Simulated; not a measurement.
Isolated molecules relaxed with PBE0-D4/def2-TZVP; ΔE leaves out vibrations. CBS: MP2 limit from def2 TZ/QZ plus the TZ coupled-cluster correction, frozen cores. This one scheme is used for every species. DFT in def2-TZVPP. Each species was taken in one conformer, which may not be the lowest.

`BCl` + `NC(=O)S` → `BNC(=O)S` + HCl  (ligand exchange at a B–Cl bond)

(1) Is it downhill or uphill in electronic energy at CCSD(T)/CBS, and by how much? (Estimate.)

(2) What do these levels give: BLYP-D4, r2SCAN-D4, BHLYP-D4, CAM-B3LYP-D4, ωB97X-V, BLYP, r2SCAN, r2SCANh, BHLYP, CCSD/def2-SVP, HF/def2-TZVPP, MP2/def2-QZVPP? (Estimate.)

Largest T1 diagnostic among the species: 0.016.

Answers

(1) The calculation gave: Downhill: ΔE = -0.33 eV.

(2) Computed: BLYP-D4 -0.33, r2SCAN-D4 -0.30, BHLYP-D4 -0.32, CAM-B3LYP-D4 -0.34, ωB97X-V -0.30, BLYP -0.28, r2SCAN -0.29, r2SCANh -0.29, BHLYP -0.29, CCSD/def2-SVP -0.40, HF/def2-TZVPP -0.25, MP2/def2-QZVPP -0.32 eV.

The D4 term adds −0.04 eV with B3LYP and −0.02 eV with PBE0; it sums over pairs of atoms, weighted by their polarisabilities, and B3LYP, whose exchange is more repulsive, gets the larger term. At CCSD(T), def2-SVP lies −0.08 eV from the extrapolated value and def2-TZVPP −0.02 eV. In def2-TZVPP, CCSD(T) changes the Hartree–Fock value by −0.10 eV (the triples alone add −0.01 eV) and MP2 changes it by −0.08 eV.

B3LYP here is the variant with VWN-RPA as its local correlation; programs differ in this.

Wall times of runs on species here (2 to 9 atoms): CCSD(T)/def2-SVP single point (4 runs), 0.1 to 3 s each; CAM-B3LYP-D4/def2-TZVPP single point (4 runs), 0.25 to 2.6 s each; CCSD(T)/def2-QZVPP single point (2 runs), 0.95 to 6.5 s each; PBE0-D4/def2-TZVP vibrational analysis (4 runs), 1.5 s to 1.7 min each. They ran on 2 threads of Arm Neoverse V2 or Intel Xeon Platinum 8559C (where recorded). Some hosts were shared, and the program was a development build.
